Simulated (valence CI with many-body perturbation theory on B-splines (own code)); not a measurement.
# E1 transitions of Ac56+

Level of theory: valence CI with perturbative core correlation (CI+MBPT): five valence electrons over a frozen Dirac-Fock core [Ar] 3d10, a basis of 11 s, 11 p, 10 d, 8 f, 5 g, 2 h functions for each j, with the one-electron correlation potential Σ1, the two-electron term Σ2, the three-electron term Σ3, Breit, model QED; selected CI, second order for the rest, scaled by the run's own slope (own B-spline code, finite nucleus).

The last digits are not significant, and no measured levels were compared; by estimate large intervals hold to a few tenths of a per cent, small ones and those within an open d or f shell to about a per cent. Among the levels kept, up to 2100 cm⁻¹ of a level comes from second order outside the variational space, and about a tenth of that is noise between levels of different J, which matters for small intervals.

Lines 101 to 150 of 585 in falling wavelength, among levels below 7826.0 × 10³ cm⁻¹, chosen from the strongest by gf and those to the six lowest levels. Wavelengths and rates use the calculated energies. Electric multipoles are in the length gauge, E1 and E2 with the static RPA response of the core. Weak lines are less certain than strong ones. Lines between different terms over intervals too small for the method are left out, as are lines whose strength nearly cancels. The highest levels of a list are the least certain.

Levels are named by their leading jj configuration (3d3/2^4 stands for four electrons in 3d with j = 3/2), which in mixed levels can hold well under half, so a name can repeat and another be missing. Letters in brackets count levels of one name in rising energy.

| λ vac (nm) | Upper | Lower | A (s⁻¹) | S (a.u.) |
| --- | --- | --- | --- | --- |
| 7.481 | (4s 4p1/2 4p3/2^2 4d3/2) J=3/2 [f] | (4s^2 4p3/2^2 4d3/2) J=5/2 | 3.84e+10 | 3.17e-02 |
| 6.741 | (4s 4p1/2^2 4d3/2^2) J=3/2 | (4s 4p1/2^2 4p3/2 4d3/2) J=5/2 [b] | 3.66e+10 | 2.21e-02 |
| 6.441 | (4s^2 4p1/2 4p3/2 4d3/2) J=3/2 [a] | (4s^2 4p1/2 4p3/2^2) J=1/2 | 8.06e+09 | 4.25e-03 |
| 6.438 | (4s^2 4p1/2 4p3/2 4d3/2) J=1/2 [a] | (4s^2 4p1/2 4p3/2^2) J=1/2 | 7.38e+09 | 1.94e-03 |
| 6.184 | (4s^2 4p1/2 4p3/2 4d3/2) J=5/2 [a] | (4s^2 4p1/2 4p3/2^2) J=5/2 | 1.99e+10 | 1.40e-02 |
| 6.152 | (4s^2 4p1/2 4p3/2 4d3/2) J=3/2 [a] | (4s^2 4p1/2 4p3/2^2) J=5/2 | 2.23e+10 | 1.02e-02 |
| 6.004 | (4s 4p1/2^2 4p3/2 4d3/2) J=3/2 [a] | (4s 4p1/2^2 4p3/2^2) J=5/2 | 4.46e+10 | 1.91e-02 |
| 5.967 | (4s^2 4p1/2 4p3/2 4d3/2) J=7/2 | (4s^2 4p1/2 4p3/2^2) J=5/2 | 4.08e+09 | 3.43e-03 |
| 5.947 | (4s^2 4p1/2 4p3/2 4d3/2) J=3/2 [a] | (4s^2 4p1/2 4p3/2^2) J=3/2 | 1.29e+10 | 5.36e-03 |
| 5.945 | (4s^2 4p1/2 4p3/2 4d3/2) J=1/2 [a] | (4s^2 4p1/2 4p3/2^2) J=3/2 | 1.55e+10 | 3.21e-03 |
| 5.938 | (4s^2 4p1/2^2 4d3/2) J=3/2 | (4s^2 4p1/2^2 4p3/2) J=3/2 | 3.81e+10 | 1.58e-02 |
| 5.875 | (4s 4p1/2^2 4d3/2 4d5/2) J=7/2 [b] | (4s 4p1/2^2 4p3/2 4d5/2) J=7/2 [a] | 3.22e+10 | 2.58e-02 |
| 5.838 | (4s^2 4p1/2 4d3/2 4d5/2) J=9/2 | (4s^2 4p1/2 4p3/2 4d5/2) J=9/2 | 3.74e+10 | 3.67e-02 |
| 5.688 | (4s 4p1/2^2 4d3/2 4d5/2) J=7/2 [a] | (4s 4p1/2^2 4p3/2 4d5/2) J=9/2 | 2.56e+10 | 1.86e-02 |
| 5.645 | (4s^2 4p1/2 4d3/2 4f5/2) J=9/2 | (4s^2 4p1/2 4d3/2 4d5/2) J=9/2 | 3.17e+10 | 2.82e-02 |
| 5.622 | (4s^2 4p1/2 4p3/2 4d3/2) J=3/2 [b] | (4s^2 4p1/2 4p3/2^2) J=1/2 | 4.61e+09 | 1.62e-03 |
| 5.594 | (4s^2 4p1/2 4p3/2 4d3/2) J=1/2 [b] | (4s^2 4p1/2 4p3/2^2) J=1/2 | 1.28e+09 | 2.20e-04 |
| 5.540 | (4s 4p1/2^2 4d3/2 4d5/2) J=9/2 | (4s 4p1/2^2 4p3/2 4d5/2) J=9/2 | 5.77e+10 | 4.84e-02 |
| 5.462 | (4s^2 4p1/2 4p3/2 4d3/2) J=5/2 [b] | (4s^2 4p1/2 4p3/2^2) J=5/2 | 5.23e+09 | 2.52e-03 |
| 5.401 | (4s^2 4p1/2 4p3/2 4d3/2) J=3/2 [b] | (4s^2 4p1/2 4p3/2^2) J=5/2 | 4.46e+09 | 1.39e-03 |
| 5.397 | (4s^2 4p1/2^2 4f5/2) J=5/2 | (4s^2 4p1/2^2 4d5/2) J=5/2 | 1.59e+10 | 7.40e-03 |
| 5.300 | (4s^2 4p1/2 4p3/2 4d3/2) J=5/2 [b] | (4s^2 4p1/2 4p3/2^2) J=3/2 | 5.62e+08 | 2.48e-04 |
| 5.242 | (4s^2 4p1/2 4p3/2 4d3/2) J=3/2 [b] | (4s^2 4p1/2 4p3/2^2) J=3/2 | 1.27e+09 | 3.60e-04 |
| 5.236 | (4s^2 4p1/2 4p3/2 4f7/2) J=5/2 [a] | (4s^2 4p1/2 4p3/2 4d5/2) J=5/2 [b] | 4.21e+10 | 1.79e-02 |
| 5.227 | (4s^2 4p1/2 4p3/2 4f7/2) J=7/2 [b] | (4s^2 4p1/2 4p3/2 4d5/2) J=7/2 [b] | 4.62e+10 | 2.61e-02 |
| 5.217 | (4s^2 4p1/2 4p3/2 4d3/2) J=1/2 [b] | (4s^2 4p1/2 4p3/2^2) J=3/2 | 3.02e+10 | 4.23e-03 |
| 5.178 | (4s 4p1/2^2 4p3/2 4f7/2) J=3/2 | (4s 4p1/2^2 4p3/2 4d5/2) J=1/2 | 1.22e+11 | 3.34e-02 |
| 5.148 | (4s 4p1/2^2 4p3/2 4f7/2) J=7/2 [a] | (4s 4p1/2^2 4p3/2 4d5/2) J=7/2 [a] | 5.91e+10 | 3.18e-02 |
| 5.147 | (4s^2 4p1/2 4p3/2 4f7/2) J=3/2 | (4s^2 4p1/2 4p3/2 4d5/2) J=1/2 | 7.33e+10 | 1.97e-02 |
| 5.120 | (4s^2 4p1/2 4p3/2 4f7/2) J=5/2 [b] | (4s^2 4p1/2 4p3/2 4d5/2) J=3/2 [b] | 9.76e+10 | 3.88e-02 |
| 5.106 | (4s 4p1/2^2 4p3/2 4f7/2) J=9/2 [a] | (4s 4p1/2^2 4p3/2 4d5/2) J=7/2 [a] | 2.46e+10 | 1.62e-02 |
| 5.060 | (4s 4p1/2^2 4p3/2 4f7/2) J=5/2 [b] | (4s 4p1/2^2 4p3/2 4d5/2) J=3/2 [b] | 4.41e+10 | 1.69e-02 |
| 5.009 | (4s 4p1/2^2 4p3/2 4f7/2) J=5/2 [a] | (4s 4p1/2^2 4p3/2 4d5/2) J=3/2 [a] | 1.65e+11 | 6.16e-02 |
| 5.005 | (4s 4p1/2^2 4p3/2 4f7/2) J=7/2 [a] | (4s 4p1/2^2 4p3/2 4d5/2) J=5/2 [a] | 1.54e+11 | 7.65e-02 |
| 4.987 | (4s^2 4p1/2^2 4f7/2) J=7/2 | (4s^2 4p1/2^2 4d5/2) J=5/2 | 3.12e+11 | 1.53e-01 |
| 4.959 | (4s 4p1/2^2 4p3/2 4f7/2) J=7/2 [b] | (4s 4p1/2^2 4p3/2 4d5/2) J=7/2 [b] | 8.19e+10 | 3.95e-02 |
| 4.929 | (4s 4p1/2^2 4p3/2 4f7/2) J=9/2 [b] | (4s 4p1/2^2 4p3/2 4d5/2) J=7/2 [b] | 1.57e+11 | 9.25e-02 |
| 4.918 | (4s^2 4p1/2 4p3/2 4f7/2) J=7/2 [b] | (4s^2 4p1/2 4p3/2 4d5/2) J=5/2 [a] | 2.54e+11 | 1.19e-01 |
| 4.904 | (4s^2 4p1/2 4p3/2 4f7/2) J=5/2 [a] | (4s^2 4p1/2 4p3/2 4d5/2) J=3/2 [a] | 3.32e+11 | 1.16e-01 |
| 4.896 | (4s^2 4p1/2 4p3/2 4d5/2) J=3/2 [a] | (4s^2 4p1/2 4p3/2^2) J=1/2 | 3.84e+09 | 8.89e-04 |
| 4.891 | (4s 4p1/2^2 4p3/2 4f7/2) J=3/2 | (4s 4p1/2^2 4p3/2 4d5/2) J=3/2 [a] | 2.10e+11 | 4.84e-02 |
| 4.889 | (4s^2 4p1/2 4p3/2 4f7/2) J=7/2 [a] | (4s^2 4p1/2 4p3/2 4d5/2) J=7/2 [a] | 6.33e+10 | 2.92e-02 |
| 4.886 | (4s^2 4p1/2 4p3/2 4d5/2) J=7/2 [a] | (4s^2 4p1/2 4p3/2^2) J=5/2 | 1.66e+09 | 7.65e-04 |
| 4.860 | (4s 4p1/2^2 4d3/2 4d5/2) J=7/2 [b] | (4s 4p1/2^2 4p3/2 4d3/2) J=5/2 [b] | 1.35e+11 | 6.13e-02 |
| 4.855 | (4s 4p1/2^2 4p3/2 4f7/2) J=5/2 [a] | (4s 4p1/2^2 4p3/2 4d5/2) J=5/2 [a] | 1.39e+11 | 4.70e-02 |
| 4.846 | (4s 4p1/2^2 4p3/2 4d5/2) J=3/2 [a] | (4s 4p1/2^2 4p3/2^2) J=3/2 | 1.96e+11 | 4.40e-02 |
| 4.834 | (4s 4p1/2^2 4p3/2 4f5/2) J=7/2 [b] | (4s 4p1/2^2 4p3/2 4d5/2) J=5/2 [a] | 5.06e+10 | 2.26e-02 |
| 4.832 | (4s^2 4p1/2 4p3/2 4f7/2) J=11/2 | (4s^2 4p1/2 4p3/2 4d5/2) J=9/2 | 3.80e+11 | 2.54e-01 |
| 4.830 | (4s^2 4p1/2 4p3/2 4f7/2) J=9/2 [b] | (4s^2 4p1/2 4p3/2 4d5/2) J=9/2 | 1.64e+11 | 9.14e-02 |
| 4.810 | (4s 4p1/2^2 4d3/2 4d5/2) J=5/2 [b] | (4s 4p1/2^2 4p3/2 4d3/2) J=5/2 [b] | 1.04e+11 | 3.44e-02 |

Cost: the calculation behind this took 9.5 min (wall time) on one thread of Arm Neoverse N1. The host was shared with other jobs.
